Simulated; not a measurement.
Rg4+, 107 electrons, occupied as [Rn] 5f13 6d8 (not the ground configuration).

Method: non-relativistic Kohn-Sham, PBE, spin-polarised, spherical densities, point nucleus; open shells are filled with parallel spins first (spin-orbit coupling, left out, can overturn this in heavy ions); relativity is left out, which matters for an element this heavy; computed with a radial shooting solver on a logarithmic mesh with Libxc functionals.

Energy parts (eV):
| part | energy |
|---|---|
| total | -1090488.10 |
| kinetic | 1090311.02 |
| electron-nucleus | -2579567.98 |
| Hartree | 414820.75 |
| exchange-correlation | -16051.90 |

Orbitals (lengths in bohr, moments of r in powers of bohr; <r^-3> diverges for s and p1/2):
orbital,occ.,eigenvalue (eV),<1/r>,<r^-3>
1s up,1,-148405.7,110.4,-
1s down,1,-148405.7,110.4,-
2s up,1,-26789.00,26.39,-
2s down,1,-26788.85,26.39,-
2p up,3,-26079.92,26.45,50540
2p down,3,-26079.80,26.45,50540
3s up,1,-7233.157,10.57,-
3s down,1,-7232.738,10.57,-
3p up,3,-6871.639,10.54,11900
3p down,3,-6871.250,10.55,11900
3d up,5,-6195.681,10.52,2210
3d down,5,-6195.348,10.52,2210
4s up,1,-2065.289,4.968,-
4s down,1,-2065.073,4.968,-
4p up,3,-1887.447,4.903,3365
4p down,3,-1887.220,4.903,3365
4d up,5,-1553.075,4.780,588.0
4d down,5,-1552.809,4.780,588.0
4f up,7,-1082.014,4.602,166.5
4f down,7,-1081.655,4.602,166.5
5s up,1,-537.8453,2.452,-
5s down,1,-536.7815,2.452,-
5p up,3,-460.1795,2.371,945.8
5p down,3,-459.1137,2.371,945.7
5d up,5,-319.0393,2.198,148.1
5d down,5,-317.9643,2.198,148.1
5f up,7,-138.6700,1.869,31.76
5f down,6,-137.5592,1.870,31.79
6s up,1,-121.8965,1.120,-
6s down,1,-120.4734,1.122,-
6p up,3,-95.8772,1.032,189.5
6p down,3,-94.4151,1.033,190.1
6d up,5,-54.3709,0.8307,21.12
6d down,3,-52.9347,0.8282,21.01

The highest occupied level is 6d down at -52.935 eV. Summed over all electrons, <r^2> = 52.13 bohr^2, which gives a Langevin (diamagnetic) susceptibility term of -41.3 x 10^-6 cm^3/mol. Spin moment in Bohr magnetons: 3. Virial ratio -V/T = 2.00016. The spin density at the nucleus is -1.8587 e/bohr^3 (1s -0.0306, 2s -0.3034, 3s -0.3923, 4s -0.2909, 5s 0.0489, 6s -0.8904). The electron density at the nucleus is 9.933e+05 e/bohr^3. The density falls to 0.001 e/bohr^3 at r = 3.30 bohr.

Cost: the calculation behind this needed 0.26 s of wall time on one thread (processor not recorded).
